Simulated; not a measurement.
`COB(C)[SiH3]` + HCl → `CB([SiH3])Cl` + CH₃OH at 298.15 K and 1 bar (ligand exchange at a B–O bond).

Calculated with an electronic-structure code (gas phase, PBE0-D4/def2-TZVP geometries, no zero-point term in ΔE). CBS: MP2 limit from def2 TZ/QZ plus the TZ coupled-cluster correction, frozen cores. This one scheme is used for every species. One conformer a species, not always the lowest.

```tsv
species	CCSD(T)/CBS energy (Eh)	H − E (kJ/mol)	S (J/(mol·K))
`COB(C)[SiH3]`	-470.59637	308.2	376.4
HCl	-460.38127	26.6	186.8
`CB([SiH3])Cl`	-815.34368	193.8	359.2
CH₃OH	-115.61712	146.3	238.2
```

H − E and S are ideal-gas, rigid-rotor, harmonic terms from PBE0-D4/def2-TZVP, for one conformer and one mirror image of each species. 1 Eh = 2625.50 kJ/mol, R = 8.31446 J/(mol·K).

Task: By hand: ΔE, ΔH, ΔS and ΔG.

Result: ΔE = (-815.34368) + (-115.61712) − (-470.59637) − (-460.38127) = 0.01684 Eh = 44.2 kJ/mol. Δ(H − E) = 193.8 + 146.3 − 308.2 − 26.6 = 5.3, so ΔH = 49.5 kJ/mol. ΔS = 359.2 + 238.2 − 376.4 − 186.8 = 34.2 J/(mol·K). ΔG = 49.5 − 298.15 × (34.2)/1000 = 39.3 kJ/mol.

Task: By hand: the equilibrium constant, and the temperature at which ΔG would vanish if ΔH and ΔS stayed fixed.

Result: log₁₀ K = −ΔG/(RT ln 10) = -6.9. ΔG = 0 at ΔH/ΔS = 1447 K.

ΔH outweighs TΔS. A doubt of 5 kJ/mol in ΔE shifts log₁₀ K by 0.9 here. Other conformers and mirror images would add mixing entropy, several J/(mol·K) or more a flexible species. Modes under 60 cm⁻¹, often nearly free rotors, make the harmonic entropy too high. These are equilibria of isolated gas molecules and say nothing of rates. Largest T1 diagnostic: 0.014 (customary marks: 0.02 for closed shells, 0.045 for open ones).

Wall-clock times of runs on species here (2 to 14 atoms): PBE0-D4/def2-TZVP relaxation (4 runs), 0.65 s to 4.2 min each; PBE0-D4/def2-TZVP vibrational analysis (4 runs), 1.5 s to 7.9 min each. They ran on 2 to 4 threads of Intel Xeon 6975P-C (where recorded). Some hosts were shared, so the times are rough. The program was a development build.
